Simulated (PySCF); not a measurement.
Members of one series of related molecules.

All values: PBE0/pcSseg-1 (PySCF) at GFN2-xTB geometries, gas phase, one conformer each.

(1) Rank by the highest IAO charge on any atom, highest value first.
A. `CC[Si@@H](N)S[SiH2]N`
B. `CC[Si@H](S)S[SiH2]N`
C. `[Si@H](NC)(S[SiH2]N)CC`
D. `CC[Si@H](S[SiH3])S[SiH2]N`

(2) Rank by HOMO–LUMO gap, lowest first.
A. `S([Si@H](S[SiH2]N)CC)[SiH3]`
B. `C=C(C)[Si@@H](CC)S[SiH2]N`
C. `C#C[Si@@H](CC)S[SiH2]N`
D. `CC[Si@@H](S[SiH2]N)C1CC1`

(3) Rank by HOMO energy, lowest first.
A. `CC[Si@H](CC#N)S[SiH2]N`
B. `CC[SiH2]S[SiH2]N`
C. `CC[Si@@H](NC)S[SiH2]N`
D. `C=C(C)[Si@@H](CC)S[SiH2]N`

Results:

(1) A (+0.971 e), C (+0.955 e), D (+0.862 e), B (+0.840 e).

(2) B (6.51 eV), C (7.05 eV), A (7.19 eV), D (7.44 eV).

(3) A (-7.45 eV), B (-7.17 eV), D (-6.95 eV), C (-6.64 eV).

All values together:

| SMILES | change | formula | μ (D) | HOMO (eV) | LUMO (eV) | lowest IAO charge (e) | highest IAO charge (e) | lowest Hirshfeld charge (e) | highest Hirshfeld charge (e) |
| --- | --- | --- | --- | --- | --- | --- | --- | --- | --- |
| CC[SiH2]S[SiH2]N | parent | C2H11NSSi2 | 2.72 | -7.17 | 0.19 | -0.848 (N) | +0.833 (Si) | -0.310 (N) | +0.352 (Si) |
| CC[Si@@H](SC)S[SiH2]N | H on Si replaced by SCH3 | C3H13NS2Si2 | 2.16 | -6.89 | 0.22 | -0.834 (N) | +0.826 (Si) | -0.313 (N) | +0.354 (Si) |
| CC[Si@H](S)S[SiH2]N | H on Si replaced by SH | C2H11NS2Si2 | 2.05 | -7.17 | 0.20 | -0.845 (N) | +0.840 (Si) | -0.311 (N) | +0.352 (Si) |
| CC[Si@@H](N)S[SiH2]N | H on Si replaced by NH2 | C2H12N2SSi2 | 1.59 | -7.06 | 0.33 | -0.850 (N) | +0.971 (Si) | -0.319 (N) | +0.365 (Si) |
| CC[Si@H](S[SiH3])S[SiH2]N | H on Si replaced by SSiH3 | C2H13NS2Si3 | 1.64 | -7.13 | 0.07 | -0.847 (N) | +0.862 (Si) | -0.318 (N) | +0.348 (Si) |
| CC[Si@@H](NC)S[SiH2]N | H on Si replaced by NHCH3 | C3H14N2SSi2 | 0.99 | -6.64 | 0.46 | -0.847 (N) | +0.955 (Si) | -0.321 (N) | +0.366 (Si) |
| CC[Si@H](CC#N)S[SiH2]N | H on Si replaced by CH2CN | C4H12N2SSi2 | 4.68 | -7.45 | -0.05 | -0.851 (N) | +0.854 (Si) | -0.307 (N) | +0.360 (Si) |
| CC[Si@@H](S[SiH2]N)C1CC1 | H on Si replaced by cPr | C5H15NSSi2 | 2.15 | -7.02 | 0.41 | -0.849 (N) | +0.840 (Si) | -0.309 (N) | +0.349 (Si) |
| CC[Si@H](C)S[SiH2]N | H on Si replaced by CH3 | C3H13NSSi2 | 1.26 | -6.97 | 0.37 | -0.845 (N) | +0.851 (Si) | -0.318 (N) | +0.349 (Si) |
| CC#C[Si@@H](CC)S[SiH2]N | H on Si replaced by propynyl | C5H13NSSi2 | 1.65 | -6.95 | -0.02 | -0.827 (N) | +0.850 (Si) | -0.313 (N) | +0.347 (Si) |
| C#C[Si@@H](CC)S[SiH2]N | H on Si replaced by ethynyl | C4H11NSSi2 | 1.78 | -7.26 | -0.21 | -0.848 (N) | +0.852 (Si) | -0.314 (N) | +0.355 (Si) |
| C=C(C)[Si@@H](CC)S[SiH2]N | H on Si replaced by isopropenyl | C5H15NSSi2 | 0.70 | -6.95 | -0.44 | -0.827 (N) | +0.834 (Si) | -0.312 (N) | +0.342 (Si) |

Conformers: `[CH3:1][CH2:2][SiH2:3][S:4][SiH2:5][NH2:6]` with C1–C2–Si3–S4 -59°, C2–Si3–S4–Si5 -48°, Si3–S4–Si5–N6 -46°, S4–Si5–N6–H -41° and -179°; `[CH3:1][CH2:2][Si@@H:3]([S:4][CH3:5])[S:6][SiH2:7][NH2:8]` with C1–C2–Si3–S4 -179°, C2–Si3–S4–C5 -57°, C2–Si3–S6–Si7 -175°, Si3–S6–Si7–N8 63°, S6–Si7–N8–H 75° and -61°; `[CH3:1][CH2:2][Si@H:3]([SH:4])[S:5][SiH2:6][NH2:7]` with C1–C2–Si3–S4 -69°, C2–Si3–S4–H 42°, C2–Si3–S5–Si6 171°, Si3–S5–Si6–N7 59°, S5–Si6–N7–H -178° and 42°; `[CH3:1][CH2:2][Si@@H:3]([NH2:4])[S:5][SiH2:6][NH2:7]` with C1–C2–Si3–N4 61°, C2–Si3–N4–H -58° and 157°, C2–Si3–S5–Si6 174°, Si3–S5–Si6–N7 161°, S5–Si6–N7–H 26° and 169°; `[CH3:1][CH2:2][Si@H:3]([S:4][SiH3:5])[S:6][SiH2:7][NH2:8]` with C1–C2–Si3–S4 -176°, C2–Si3–S4–Si5 -55°, C2–Si3–S6–Si7 165°, Si3–S6–Si7–N8 151°, S6–Si7–N8–H 172° and 25°; `[CH3:1][CH2:2][Si@@H:3]([NH:4][CH3:5])[S:6][SiH2:7][NH2:8]` with C1–C2–Si3–N4 174°, C2–Si3–N4–C5 -59°, C2–Si3–S6–Si7 172°, Si3–S6–Si7–N8 169°, S6–Si7–N8–H 26° and 169°; `[CH3:1][CH2:2][Si@H:3]([CH2:4][C:5]#[N:6])[S:7][SiH2:8][NH2:9]` with C1–C2–Si3–C4 66°, C2–Si3–C4–C5 -65°, C2–Si3–S7–Si8 154°, Si3–S7–Si8–N9 49°, S7–Si8–N9–H 180° and 44°; `[CH3:1][CH2:2][Si@@H:3]([S:4][SiH2:5][NH2:6])[CH:7]1[CH2:8][CH2:9]1` with C1–C2–Si3–S4 -54°, C2–Si3–S4–Si5 167°, Si3–S4–Si5–N6 47°, S4–Si5–N6–H 179° and 40°, C2–Si3–C7–C8 11°; `[CH3:1][CH2:2][Si@H:3]([CH3:4])[S:5][SiH2:6][NH2:7]` with C1–C2–Si3–C4 -60°, C2–Si3–S5–Si6 176°, Si3–S5–Si6–N7 159°, S5–Si6–N7–H 169° and 25°; `[CH3:1][C:2]#[C:3][Si@@H:4]([CH2:5][CH3:6])[S:7][SiH2:8][NH2:9]` with C3–Si4–C5–C6 -59°, C3–Si4–S7–Si8 58°, Si4–S7–Si8–N9 -178°, S7–Si8–N9–H 66° and -68°; `[CH:1]#[C:2][Si@@H:3]([CH2:4][CH3:5])[S:6][SiH2:7][NH2:8]` with C2–Si3–C4–C5 -60°, C2–Si3–S6–Si7 59°, Si3–S6–Si7–N8 62°, S6–Si7–N8–H -177° and 44°; `[CH2:1]=[C:2]([CH3:3])[Si@@H:4]([CH2:5][CH3:6])[S:7][SiH2:8][NH2:9]` with C1–C2–Si4–C5 -75°, C2–Si4–C5–C6 -56°, C2–Si4–S7–Si8 56°, Si4–S7–Si8–N9 -179°, S7–Si8–N9–H 67° and -67°.

**Question.** Give the shifts from the parent, `CC[SiH2]S[SiH2]N`.

**Answer.** 
```csv
SMILES,change in μ (D),change in HOMO (eV),change in LUMO (eV)
CC[Si@@H](SC)S[SiH2]N,-0.56,+0.28,+0.03
CC[Si@H](S)S[SiH2]N,-0.67,0.00,+0.01
CC[Si@@H](N)S[SiH2]N,-1.13,+0.11,+0.14
CC[Si@H](S[SiH3])S[SiH2]N,-1.08,+0.04,-0.12
CC[Si@@H](NC)S[SiH2]N,-1.73,+0.53,+0.27
CC[Si@H](CC#N)S[SiH2]N,+1.96,-0.28,-0.24
CC[Si@@H](S[SiH2]N)C1CC1,-0.57,+0.15,+0.22
CC[Si@H](C)S[SiH2]N,-1.46,+0.20,+0.18
CC#C[Si@@H](CC)S[SiH2]N,-1.07,+0.22,-0.21
C#C[Si@@H](CC)S[SiH2]N,-0.94,-0.09,-0.40
C=C(C)[Si@@H](CC)S[SiH2]N,-2.02,+0.22,-0.63
```

Cost: 12 timed runs behind this (PBE0/pcSseg-1 NMR shielding; inputs of 17 to 24 atoms) needed 44 s to 2.1 min of wall time each (median 72 s), on one thread of various Arm Neoverse and Intel Xeon processors. The hosts were shared, so the times are rough.
